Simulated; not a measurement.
All-electron atom: Tc41+ in [He] (the NIST ground configuration).

All-electron calculation, scalar-relativistic Kohn-Sham, exchange-only r2SCAN, spin-polarised, spherical densities, finite nucleus; meta-GGA in the generalised Kohn-Sham scheme; Fermi nuclear charge, rms radius 4.4112 fm. Program: a radial shooting solver on a logarithmic mesh with Libxc functionals.

Energy parts (hartree):
total: -1869.19110
kinetic: 1967.51028
electron-nucleus: -3864.31690
Hartree: 55.33296
exchange: -27.71744

Orbitals (lengths in bohr, moments of r in powers of bohr; r(max) is where P^2 peaks; r(90%) holds 90 % of the orbital's charge):
orbital  occ.  eigenvalue (hartree)  r(90%)   r(max)      <r^4>      <r>
1s          2             -911.6178  0.0609  0.02222  6.244e-06  0.03403

The highest occupied level is 1s at -24806 eV. The density falls to 0.001 e/bohr^3 at r = 0.21 bohr. For comparison, the ionisation energy in NIST's Atomic Spectra Database is 25004.5 eV (theoretical). In exact Kohn-Sham theory the highest level is minus the ionisation energy, but local and semilocal functionals leave it too shallow, through self-interaction and a potential that decays too fast; potentials with the right tail come closer.

The run behind this took 0.02 s on one thread (processor not recorded).
